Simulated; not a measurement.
Reactions of `FB[SiH2]S`.

Gas-phase electronic energies from the program, PBE0-D4/def2-TZVP geometries. CCSD(T)/CBS adds triple-zeta CCSD(T) − MP2 to the extrapolated MP2 energy (def2 sets, frozen cores). This one scheme is used for every species. DFT in def2-TZVPP. B3LYP here is the variant with VWN-RPA as its local correlation; programs differ in this. def2 core potentials past Kr. For In outer-core shells are correlated without core-valence functions, which leaves a few kJ/mol of doubt a bond. One conformer a species, not always the lowest.

```csv
reaction,B3LYP-D4 (eV)
`FB[SiH2]S` + `C=N` → `C=NBF` + `[SiH3]S`,-1.30
`FB[SiH2]S` + `[AlH3]` → `F[BH][AlH2]` + `[SiH3]S`,0.17
`FB[SiH2]S` + `FCOCS` → `FC[SiH2]S` + `FBOCS`,-2.08
`FB[SiH2]S` + `[OH][InH2]` → `FB[O][InH2]` + `[SiH3]S`,-2.07
`FB[SiH2]S` + `OCS` → `OCS[SiH2]S` + `BF`,-1.08
`FB[SiH2]S` + `OCS` → `FBOCS` + `[SiH3]S`,-1.94
`FB[SiH2]S` + `[CH3][AlH2]` → `[CH3][AlH][SiH2]S` + `BF`,-0.33
`FB[SiH2]S` + `N[SiH3]` → `[SiH3]N[SiH2]S` + `BF`,-0.98
```

(1) Give the CCSD(T)/CBS values in the same order. (Estimate.)

Largest T1 diagnostic: 0.017, for `[OH][InH2]`.

Answers

(1) Computed: -1.19, 0.14, -2.08, -2.11, -1.09, -1.91, -0.36, -1.02 eV.

Wall times of runs on species here (4 to 11 atoms): PBE0-D4/def2-TZVPP single point (18 runs), 0.3 to 6 s each; PBE0-D4/def2-TZVP vibrational analysis (15 runs), 2.1 s to 5.4 min each. They ran on 2 to 4 threads of various AMD EPYC, Arm Neoverse and Intel Xeon processors (where recorded). Some hosts were shared, and the program was a development build.
